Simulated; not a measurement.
Values are calculated unless marked as measured or tabulated.
Ca3+, 17 electrons, occupied as [Ne] 3p5 4p2 (not the ground configuration). Level of theory: non-relativistic Kohn-Sham, SCAN, spin-polarised, spherical densities, point nucleus; open shells are filled with parallel spins first; meta-GGA in the generalised Kohn-Sham scheme (a radial shooting solver on a logarithmic mesh with Libxc functionals).

Normalised radial functions P(r) = r R(r), r in bohr:

r           2s up
0.005434   0.2472
0.008042   0.3467
0.0119     0.4733
0.01761    0.6198
0.02586    0.7572
0.03827    0.8332
0.05664    0.7445
0.08315    0.3840
0.1231    -0.3113
0.1821    -1.1603
0.2695    -1.7070
0.3957    -1.5518
0.5856    -0.8526
0.8667    -0.2492
1.272     -0.0343
1.883     -0.0013
2.787     0.0000
4.124     0.0000
6.055     0.0000
8.961     0.0000

2s up: eigenvalue -477.95 eV, 1 radial node at r = 0.105 bohr, <r> = 0.365 bohr, 90 % of the charge inside 0.567 bohr.

Empty levels of this run are not shown, since the potential may be unsettled where no density lies.

The calculation behind this took 0.14 s on one thread (processor not recorded).
